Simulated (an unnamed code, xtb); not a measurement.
Breaking the C2–H3 bond in C2H6Sn (SMILES [CH3][Sn][CH3]) (multiplicity 1 held, fragments rigid). Energies count from the point at 1.094 Å.
Geometry at that point (charge 0, multiplicity 1):
```xyz
9

Sn     0.1105    -0.0564     0.4115
C      0.4889     1.5448    -1.0685
H     -0.4678     1.9378    -1.4244
H      1.0071     1.1195    -1.9327
H      1.0825     2.3634    -0.6637
C     -1.0545    -1.2560    -1.0381
H     -0.4261    -1.4813    -1.9044
H     -1.9010    -0.6630    -1.3961
H     -1.4257    -2.1881    -0.6143
```

| level | energy at R = 3.500 Å (kcal/mol) | cost |
|---|---|---|
| GFN2-xTB | 117.30 | - |
| R-HF/def2-SVP | 174.47 | - |
| U-HF/def2-SVP | 84.67 | - |
| R-MP2/def2-SVP | 145.06 | - |
| U-MP2/def2-SVP | 107.04 | - |
| R-SCS-MP2/def2-SVP | 139.27 | - |
| U-SCS-MP2/def2-SVP | 108.12 | - |
| R-CCSD/def2-SVP | 119.32 | - |
| U-CCSD/def2-SVP | 106.48 | - |
| R-CCSD(T)/def2-SVP | 91.68 | - |
| U-CCSD(T)/def2-SVP | 106.72 | - |
| CASSCF(2,2)/def2-SVP | 97.60 | - |
| SC-NEVPT2 on CASSCF(2,2)/def2-SVP | 106.53 | ×1 |
| FIC-NEVPT4(SD) on CASSCF(2,2)/def2-SVP | 106.95 | ×1 |
| FIC-MRCISD on CASSCF(2,2)/def2-SVP | 106.06 | - |
| FIC-MRCISD+Q on CASSCF(2,2)/def2-SVP | 107.07 | ×1 |

The rows run from 84.67 (U-HF/def2-SVP) to 174.47 kcal/mol (R-HF/def2-SVP). In def2-SVP the value moves U-HF 84.67, U-MP2 107.04, U-CCSD 106.48, U-CCSD(T) 106.72, a shift of 22.05 from U-HF to U-CCSD(T). At this length restricted coupled cluster breaks down, because one closed-shell determinant cannot describe the broken bond: R-CCSD ends too high (119.32) and R-CCSD(T) falls too low (91.68), beside 106.06 to 107.07 kcal/mol from the NEVPT and MRCI rows, so these two values are failures of the method and not the bond's true energy.

Restricted levels (R-, RO-) in cc, def2 and unpolarised 6-31G sets keep to the state of the molecule at rest. U- levels take the lowest unrestricted solution at each point, which mixes spins at long bonds. Active spaces are followed from a long bond inwards. Levels need not reach the same state.

Frozen-core correlation. Filled d and f shells under p-block atoms count as core.

Doubts at one or more of the structures used: a restricted determinant that unrestricted orbitals would lower (R-HF/def2-SVP, R-MP2/def2-SVP, R-SCS-MP2/def2-SVP, R-CCSD/def2-SVP, R-CCSD(T)/def2-SVP); a spin-contaminated determinant (U-HF/def2-SVP, U-MP2/def2-SVP, U-SCS-MP2/def2-SVP, U-CCSD/def2-SVP, U-CCSD(T)/def2-SVP); other coupled-cluster roots lie near (R-CCSD/def2-SVP, R-CCSD(T)/def2-SVP); T1 above 0.05 (R-CCSD/def2-SVP, R-CCSD(T)/def2-SVP).

The values were computed with the unnamed code; xtb for the GFN methods. Each number belongs to the level named beside it. In def2 rows elements past Kr take small-core potentials, without spin–orbit coupling. The GFN methods have no spin term and hold the electronic entropy of 300 K.

Costs are rough ratios of core time to FIC-NEVPT4(SD) on CASSCF(2,2)/def2-SVP (about 6 s over the structures, on one shared machine); a dash marks a level with no comparable run of its own.
